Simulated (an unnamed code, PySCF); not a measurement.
This unnamed-code input computes a CCSD(T)/cc-pVDZ energy:

Unnamed-code input:
```yaml
crystal:
  periodic: [false, false, false]
  atoms:
    - {symbol: N, position_ang: [0.01342490, -0.00536040, -0.32055228]}
    - {symbol: O, position_ang: [1.05220958, 0.29165239, 0.17971679]}
    - {symbol: O, position_ang: [-1.06395637, -0.28696204, 0.10076646]}
basis:
  gaussian:
    orbitals: cc-pVDZ
magnetization: {spin_polarized: true, initial_magnetization: 1}
correlation: {method: ccsd_t, electrons: outside_noble_gas}
```

Task: Write the same calculation for PySCF and say what it gives.

Result: 
```python
from pyscf import gto, scf, mp, cc as ccmod

mol = gto.M(
    atom='''
    N     0.01342490   -0.00536040   -0.32055228
    O     1.05220958    0.29165239    0.17971679
    O    -1.06395637   -0.28696204    0.10076646
    ''',
    basis='cc-pvdz',
    charge=0,
    spin=1,
    verbose=4,
)

mf = scf.UHF(mol)
mf.conv_tol = 1e-10
mf.max_cycle = 100
mf.kernel()
mo, _, stable, _ = mf.stability(return_status=True)
if not stable:
    mf.kernel(mf.make_rdm1(mo, mf.mo_occ))
mp2 = mp.MP2(mf, frozen=3).run()
cc = ccmod.CCSD(mf, frozen=3)
cc.max_cycle = 100
cc.kernel()
et = cc.ccsd_t()
print(f'E(CCSD(T)) = {cc.e_tot + et:.9f}')
```
It gives -204.60367 Eh, and the unnamed code -204.60367 Eh, a difference of 0.00 mEh, from the treatment of integrals.
